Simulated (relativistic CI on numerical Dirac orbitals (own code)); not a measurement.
## What each ingredient does to the levels of Lr³³⁺

Base calculation: Dirac-Coulomb-Breit CI, separate exchange-only KLI orbitals for each configuration, model QED, unscaled Slater integrals.

Configuration list (outside the closed core [Kr] 4d10 4f14): 5s²5p⁶5d², 5s²5p⁶5d5f, 5s²5p⁵5d³, 5s²5p⁶5d5g, 5s²5p⁶5d6s, 5s²5p⁵5d²5f, 5s5p⁶5d³, 5s²5p⁶5f6s, 5s²5p⁶5d6p, 5s²5p⁵5d²5g, 5s5p⁶5d²5f, 5s²5p⁶5f², 5s²5p⁵5f³, 5s²5p⁶6s², 5s²5p⁵5f6s². Double excitations out of closed p, d and f shells are left out; levels of such configurations are missing from the list, as are those of other unlisted configurations, and high levels can miss mixing partners. These lack a partner that the ground configuration has and come out too high: 5s²5p⁵5d²5g, 5s5p⁶5d²5f.

The lowest level and the first level of each name with at least 55 % of one term (blank where a level has no safe partner in the second run):

| Level | Base (cm⁻¹) | Shift (cm⁻¹) |
| --- | --- | --- |
| 5s²5p⁶5d² ³F2 | 0 | 0 |
| 5s²5p⁶5d² ³P0 | 52261 | -22611 |
| 5s²5p⁶5d² ³F3 | 185307 | -185307 |
| 5s²5p⁶5d² ³P1 | 216394 | -186745 |
| 5s²5p⁶5d² ¹G4 | 217481 |  |
| 5s²5p⁶5d² ³F4 | 389588 |  |
| 5s²5p⁶5d² ¹S0 | 466409 | -347777 |
| 5s²5p⁵5d³ ³P°1 | 1492259 |  |
| 5s²5p⁵5d³ ³I°7 | 1497374 | -441997 |

At this charge energies of transitions that change n are usually good to better than 1 %, and those within a shell (Δn = 0) to a few per cent. Terms inside the open d or f shell come out 10 to 20 % too wide with unscaled integrals.

One thing was changed in a second run, which moved the levels as shown. Which?
A. configuration mixing switched off
B. P86 correlation estimate
C. Breit term removed
D. QED terms removed
E. non-relativistic limit

E. Non-relativistic limit. Without relativity the fine structure collapses and s electrons lose their extra binding.

LS names give the leading component of a level, which can be under half, so a name can repeat, a term be missing and a line seem to break the LS rules.

Run times: of two timed runs behind this, the shorter needed 0.87 s of wall time and the longer 1.3 s, on one thread of Intel Xeon 6975P-C (Granite Rapids). The hosts were shared, so the times are rough.
